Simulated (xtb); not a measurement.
C4H4F2O2, SMILES C=C1OC(C(F)F)O1. All values are semi-empirical tight-binding results from xtb (GFN2-xTB unless named), good for trends rather than for accurate numbers. Geometry optimised at GFN2-xTB. This is a generated structure with no PubChem entry under its InChIKey; it may be hypothetical. One conformer was computed; it need not be the lowest.

Optimised geometry:

```xyz
12

C      2.9487     0.4178     0.0000
C      1.7016     0.0119     0.0000
O      0.8120    -0.2796    -1.0185
C     -0.1154    -0.5799     0.0000
C     -1.3272     0.3637     0.0000
F     -2.0932     0.1241    -1.0825
F     -2.0932     0.1241     1.0825
O      0.8120    -0.2796     1.0185
H      3.4609     0.5811     0.9267
H      3.4609     0.5811    -0.9267
H     -0.4507    -1.6259     0.0000
H     -1.0298     1.4233     0.0000
```

Computed properties:
```
Quantity                                         Result
----------------------------------------  -------------
point group as xtb finds it                          Cs
orbital gap                                     5.33 eV
dipole moment                                    2.05 D
zero-point energy                         48.5 kcal/mol
G − E(el) at 298.15 K (modified RRHO)     28.2 kcal/mol
static polarisability (D4 model)             56.9 bohr³
solvation energy, GFN2-xTB/ALPB(water)    -2.0 kcal/mol
solvation energy, GFN2-xTB/ALPB(acetone)  -6.1 kcal/mol
```

Computed IR lines (harmonic; lines under 4 % of the strongest left out, lines within 3 cm⁻¹ merged):
ν (cm⁻¹): 387 (w), 575 (w), 780 (w), 804 (w), 1002 (m), 1030 (w), 1048 (w), 1066 (m), 1095 (m), 1135 (m), 1142 (m), 1212 (w), 1218 (m), 1809 (vs), 2919 (w) (against the strongest line: vs over 80 %, s over 45 %, m over 15 %, w over 4 %, vw less)

Computed atomic charges and the Wiberg bond orders between heavy atoms:
charges (e) C1 -0.16, C2 0.28, O3 -0.30, C4 0.26, C5 0.29, F6 -0.20, F7 -0.20, O8 -0.30, H9 0.09, H10 0.09, H11 0.07, H12 0.09. Bond orders C1–C2 1.82, C2–O3 0.99, O3–C4 0.97, C4–C5 0.94, C5–F6 0.96, C5–F7 0.96, C2–O8 0.99, C4–O8 0.97.
